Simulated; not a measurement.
`C[Se][SiH2][Se]C` at its PBE0-D4/def2-TZVP geometry, where that method's forces vanish. Charge 0, multiplicity 1.

```xyz
13

C     0.0647   -2.5878   -0.4240
Se   -0.4819   -0.9373   -1.3263
Si   -1.1660    0.1994    0.5196
Se   -0.9616    2.4203    0.1591
C     0.9773    2.4510   -0.1085
H    -0.8071   -3.1457   -0.0901
H     0.6134   -3.1725   -1.1604
H     0.7154   -2.3556    0.4169
H    -2.5985   -0.0104    0.8515
H    -0.3218   -0.2806    1.6495
H     1.2224    3.4496   -0.4656
H     1.4869    2.2593    0.8334
H     1.2568    1.7105   -0.8552
```

Question: What forces (eV/Å) does PBE-D4/def2-TZVPP give on these atoms in the Gaussian-basis code of the program? (Estimate.)

Answer: the program gave:
```
C1   0.026 -0.090  0.054
Se2 -0.023  0.162 -0.343
Si3 -0.013 -0.030  0.033
Se4 -0.319  0.231  0.005
C5   0.106 -0.006 -0.007
H6  -0.165 -0.118  0.070
H7   0.111 -0.120 -0.144
H8   0.128  0.039  0.173
H9  -0.167 -0.006  0.054
H10  0.093 -0.071  0.138
H11  0.050  0.197 -0.070
H12  0.110 -0.038  0.182
H13  0.063 -0.148 -0.145
```

Wall times of runs on this molecule (13 atoms): PBE-D4/def2-TZVPP single point, 3.1 s; PBE0-D4/def2-TZVPP single point, 3.9 s; PBE0-D4/def2-TZVP relaxation, 50 s. They ran on one NVIDIA H100 GPU, with 2 threads of AMD EPYC 7R13. The hosts and some GPUs were shared, and the program was a development build.
